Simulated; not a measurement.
Consider the redistribution: `C[Si](C)([SiH3])Cl` + `[AlH2][CH]1N[SiH2]1` → `C[Si]([AlH2])([SiH3])Cl` + `CC1N[SiH2]1`.

Isolated molecules relaxed with PBE0-D4/def2-TZVP; ΔE leaves out vibrations. CCSD(T)/CBS adds triple-zeta CCSD(T) − MP2 to the extrapolated MP2 energy (def2 sets, frozen cores). DFT in def2-TZVPP.

Question: Is it downhill or uphill in electronic energy at CCSD(T)/CBS, and by how much? (An estimate is asked.)

Answer: Computed: Uphill: ΔE = +51.9 kJ/mol.

Question: What do these levels give: PBE-D4, r2SCAN-D4, PBE0-D4, r2SCAN, MP2/def2-TZVPP, HF/CBS(def2)? (Best estimate.)

Answer: The calculation gave: PBE-D4 39.7, r2SCAN-D4 52.7, PBE0-D4 41.3, r2SCAN 52.4, MP2/def2-TZVPP 58.7, HF/CBS(def2) 45.8 kJ/mol.

Largest T1 diagnostic among the species: 0.013.

In def2-TZVPP, CCSD(T) changes the Hartree–Fock value by +5.8 kJ/mol (the triples alone add +1.3 kJ/mol) and MP2 changes it by +14.2 kJ/mol.

Wall times of runs on species here: CCSD(T)/def2-TZVPP single point (4 runs), 8.5 s to 15 min each. They ran on 2 to 4 threads of various AMD EPYC and Arm Neoverse processors, plus one NVIDIA H100 GPU for one of the runs. Shared hosts and GPUs; development build.
